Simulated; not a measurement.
All-electron atom: Dy3+ in [Xe] 4f9. All-electron calculation, scalar-relativistic Kohn-Sham, SCAN, spin-polarised, spherical densities, finite nucleus; open shells are filled with parallel spins first (spin-orbit coupling, left out, can overturn this in heavy ions); meta-GGA in the generalised Kohn-Sham scheme; Fermi nuclear charge, rms radius 5.2218 fm. Program: a radial shooting solver on a logarithmic mesh with Libxc functionals.

Unscreened Slater integrals over Kohn-Sham orbitals (cm^-1). They are taken over the spin-up orbitals.

F0(4f,4f): 257150
F2(4f,4f): 121350
F4(4f,4f): 75958
F6(4f,4f): 54594
F0(4f,5p): 161540
F2(4f,5p): 55529
G2(4f,5p): 28609
G4(4f,5p): 22166
F0(4f,5s): 181170
G3(4f,5s): 33713
F0(5p,5p): 134540
F2(5p,5p): 72678
F0(5p,5s): 143740
G1(5p,5s): 96235
F0(5s,5s): 155760

Derived for the open shells (J is the average intra-shell exchange parameter used in DFT+U). 4f: F4/F2 = 0.626, F6/F2 = 0.450, J = (286 F2 + 195 F4 + 250 F6)/6435 = 9816 cm^-1.

Time and hardware: the run behind this took 0.27 s (wall time) on one thread (processor not recorded).
